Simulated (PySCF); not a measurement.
One of the candidates below gave these computed data.

- Triplet: lowest triplet excitation (Tamm–Dancoff): 3.85 eV [TDA CAM-B3LYP/def2-SVPD]
- 13C NMR: chemical shifts (computed TMS as zero) by class: 150.2 (1 C), 136.2 (1 C), 107.4 (1 C), 102.6 (1 C), 36.1 (1 C), 22.3 (1 C) ppm [GIAO KT2/pcSseg-1]
- Valence photoelectron: vertical ionisation energy: 8.27 eV [ΔSCF CAM-B3LYP/def2-SVPD]
- Polarisability: 94.1 au [CAM-B3LYP/def2-SVPD]
- Rotational structure: rotational constants A, B, C: 3.967, 1.077, 0.930 GHz [PBE0-D3(BJ)/def2-SVP]
- 1H NMR: chemical shifts (computed TMS as zero) by class: 7.22 (1 H), 6.31 (1 H), 6.07 (1 H), 3.53 (2 H), 2.25 (3 H) ppm [GIAO KT2/pcSseg-1]
- Dipole: 1.36 D [CAM-B3LYP/def2-SVPD]
- UV, first state: lowest singlet excitation: 5.25 eV (236 nm, f = 0.026) [TDDFT CAM-B3LYP/def2-SVPD]
- UV, strongest line: among the 10 lowest singlet transitions: S2 at 5.85 eV (212 nm, f = 0.270) [TDDFT CAM-B3LYP/def2-SVPD]
- NMR, other nuclei: isotropic shieldings of nuclei other than C and H, by class: 32 (1 O), 499 (1 S) ppm [GIAO KT2/pcSseg-1]

The electronic properties come from PySCF, for the isolated species, density fitting. Levels stand in brackets. The structure is a single PBE0-D3(BJ)/def2-SVP conformer in the gas phase; no vibrational or solvent corrections. Each NMR value is the plain mean over a class of atoms that symmetry, rotation or inversion makes alike.

**Question.** Which candidate is it?
A. `CSCc1ccco1`
B. `O=S(=O)(O)c1ccco1`
C. `CC(=S)c1ccco1`
D. `CCOc1ccco1`

**Answer.** A. It is `CSCc1ccco1`. Numbering: `[CH3:1][S:2][CH2:3][c:4]1[cH:5][cH:6][cH:7][o:8]1`. Its formula, C6H8OS, gives 3 degrees of unsaturation: 1 ring and 2 π bonds in the structure found (Kekulé form). 6 carbons fall into 6 classes; from least to most shielded: substituted aromatic carbon [C4] (150.2 ppm), aromatic CH next to a ring oxygen [C7] (136.2 ppm), aromatic CH carbon [C6] (107.4 ppm), aromatic CH carbon [C5] (102.6 ppm), chain sp3 carbon bound to sulfur [C3] (36.1 ppm), S-methyl carbon [C1] (22.3 ppm). Hydrogen classes from least to most shielded: 1 H on an aromatic CH next to a ring oxygen, C7 (7.22 ppm), 1 H on an aromatic CH carbon, C6 (6.31 ppm), 1 H on an aromatic CH carbon, C5 (6.07 ppm), 2 H on an sp3 carbon bound to sulfur, C3 (3.53 ppm), 3 H on an S-methyl carbon, C1 (2.25 ppm, a mean of values up to 0.9 ppm apart in this geometry). The other shieldings belong to: 32 ppm, furan-type oxygen [O8]; 499 ppm, sulfide sulfur [S2]. The first electron is taken from the HOMO, whose largest Löwdin shares are 0.42 on the sulfide sulfur, 0.13 on the substituted aromatic carbon, 0.12 on the aromatic CH next to a ring oxygen and 0.09 on an aromatic CH carbon. The optimised geometry has point group C1 and is an asymmetric top.

The others, at the same levels:
- `CCOc1ccco1` fails: its computed 13C shifts are 154.4 (1 C), 125.7 (1 C), 108.6 (1 C), 79.3 (1 C), 64.9 (1 C), 17.0 (1 C) ppm, 1H shifts are 6.78 (1 H), 6.22 (1 H), 5.24 (1 H), 4.33 (2 H), 1.19 (3 H) ppm and lowest singlet excitation is 5.77 eV (215 nm, f = 0.016) (against 5.25 eV).
- `CC(=S)c1ccco1` fails: it has 6 hydrogens where the 1H data count 8; its computed 13C shifts are 208.5 (1 C), 155.7 (1 C), 138.8 (1 C), 112.7 (1 C), 110.6 (1 C), 37.6 (1 C) ppm, 1H shifts are 7.51 (1 H), 7.27 (1 H), 6.41 (1 H), 2.99 (3 H) ppm and lowest singlet excitation is 2.31 eV (536 nm, f = 0.000) (against 5.25 eV).
- `O=S(=O)(O)c1ccco1` fails: it has 4 hydrogens where the 1H data count 8; its computed 13C shifts are 144.2 (1 C), 139.8 (1 C), 111.4 (1 C), 107.6 (1 C) ppm, 1H shifts are 7.36 (1 H), 6.98 (1 H), 6.47 (1 H), 4.81 (1 H) ppm and lowest singlet excitation is 5.88 eV (211 nm, f = 0.297) (against 5.25 eV).

Each candidate is one conformer, not necessarily the lowest. The conformers computed, where there is a choice (atom-mapped SMILES and torsion angles):
- `[CH3:1][S:2][CH2:3][c:4]1[cH:5][cH:6][cH:7][o:8]1`: C1–S2–C3–C4 75°, S2–C3–C4–C5 100°
- `[CH3:1][CH2:2][O:3][c:4]1[cH:5][cH:6][cH:7][o:8]1`: C1–C2–O3–C4 73°, C2–O3–C4–C5 -163°
- `[CH3:1][C:2](=[S:3])[c:4]1[cH:5][cH:6][cH:7][o:8]1`: C1–C2–C4–C5 179°
- `[O:1]=[S:2](=[O:3])([OH:4])[c:5]1[cH:6][cH:7][cH:8][o:9]1`: O1–S2–C5–C6 -134°, H–O4–S2–O1 -15°

Wall-clock times: KT2/pcSseg-1 NMR shielding (4 runs, 13 to 16 atoms), 32 to 38 s each; PBE0-D3(BJ)/def2-SVP geometry optimisation (16 atoms), 2.4 min; TDDFT CAM-B3LYP/def2-SVPD (4 runs, 13 to 16 atoms), 96 s to 3.1 min each. They ran on one thread (processor not recorded). This isn't a like-for-like benchmark.
